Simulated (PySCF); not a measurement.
Spectra and structures to be paired. Theory: TDDFT PBE0/def2-SVPD, vertical, gas phase, core orbitals frozen in the response in PySCF 2.14.0, density-fitted response routines. Geometries: GFN2-xTB; one conformer of each isolated species. Triplets are in the Tamm–Dancoff approximation.

A. `FC1=CC[P@@H](=S)C1`
B. `CC[C@@H](C)[C@@H](F)C#N`
C. `CCC1=NC[C@H](F)C1`
D. `C=C(C)/C(F)=C\CN`

Lowest singlet levels (six at most, fewer where fewer were computed) with oscillator strengths:

1. 230 nm (f 0.001); 225 nm (f 0.022); 217 nm (f 0.000); 209 nm (f 0.030); 203 nm (f 0.023); 201 nm (f 0.032); T1 4.33 eV
2. 172 nm (f 0.001); 155 nm (f 0.003); 151 nm (f 0.006); 149 nm (f 0.004); 148 nm (f 0.004); 146 nm (f 0.001); T1 6.25 eV
3. 246 nm (f 0.280); 216 nm (f 0.369); 202 nm (f 0.011); 188 nm (f 0.008); 187 nm (f 0.033); 180 nm (f 0.012); T1 3.12 eV
4. 222 nm (f 0.001); 180 nm (f 0.014); 167 nm (f 0.039); 164 nm (f 0.022); 162 nm (f 0.156); 157 nm (f 0.014); T1 4.76 eV

Question: Which spectrum belongs to which structure?

Answer: 1 = A, 2 = B, 3 = D, 4 = C.
- A: S1 at 5.38 eV, HOMO→LUMO (71%), HOMO-1→LUMO (22%); Löwdin shares by element: HOMO sulfur 73%, phosphorus 16%, carbon 6% or more; LUMO carbon 59% or more, phosphorus 9% (atoms not listed hold the other 32%); HOMO -6.88 and LUMO -0.39 eV.
- B: S1 at 7.22 eV, HOMO→LUMO (79%), HOMO-4→LUMO (13%); Löwdin shares by element: HOMO carbon 27% or more, nitrogen 17%, fluorine 11% (atoms not listed hold the other 45%); LUMO carbon 41% or more, nitrogen 30%, fluorine 13% (atoms not listed hold the other 16%); HOMO -9.39 and LUMO -0.29 eV.
- C: S1 at 5.59 eV, HOMO→LUMO (98%); Löwdin shares by element: HOMO nitrogen 57%, carbon 25% or more (atoms not listed hold the other 18%); LUMO carbon 44% or more, nitrogen 34% (atoms not listed hold the other 22%); HOMO -7.40 and LUMO 0.13 eV.
- D: S1 at 5.04 eV, HOMO→LUMO (74%), HOMO-1→LUMO (24%); Löwdin shares by element: HOMO carbon 52% or more, nitrogen 22% (atoms not listed hold the other 26%); LUMO carbon 75% or more (atoms not listed hold the other 25%); HOMO -6.63 and LUMO -1.02 eV.

Run times: 4 timed runs behind this (TDDFT PBE0/def2-SVPD; inputs of 13 to 18 atoms) took 47 s to 1.7 min of wall time each, on one thread of various Arm Neoverse and Intel Xeon processors (where recorded). Some hosts were shared, so the times are rough.
